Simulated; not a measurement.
A geometry optimisation was started from the structure below. [GeH2]+, start shape: linear.

```xyz
3

Ge     0.0000     0.0000     0.0000
H      0.0000     0.0000     1.5684
H      0.0000     0.0000    -1.5684
```
Charge +1, spin multiplicity 2.

Method: frozen-core CCSD(T)/def2-TZVP, unrestricted.

After 4 energy evaluations the energy has fallen by 1.20 kcal/mol and the intended bonds are there, in a shape that is linear. The end point (D∞h): first-order saddle, 1296i cm⁻¹. The lowest imaginary mode moves mainly H2, H3. The symmetry of the start probably held the run here.
Displaced along the imaginary mode, the structure relaxes by a further 20.1 kcal/mol and now the bonds are those of the previous point, in a shape that is bent, 121° (now against before: sorted bond angles differing by up to 59°). The end point (C2v): minimum.

Final distances Ge1–H2 1.545 Å, Ge1–H3 1.545 Å; angles at Ge1 121°.

At the end point <S²> of the reference = 0.76. At the first point: This linear structure has bending modes that are not degenerate, as happens for one component of a Π or Δ state; one real determinant describes such a state only in part. At the first point: The multiplicity was held at 2; other spin states were not compared, and one may lie lower. Bonds are judged by distance (1.2 times the sum of covalent radii, 1.32 for bridging hydrogen, 1.5 where pieces are held stiffly; atoms across a flat four-ring of two O, N, S or halogen bridges, and doubly bridged s-block atoms, are not joined).
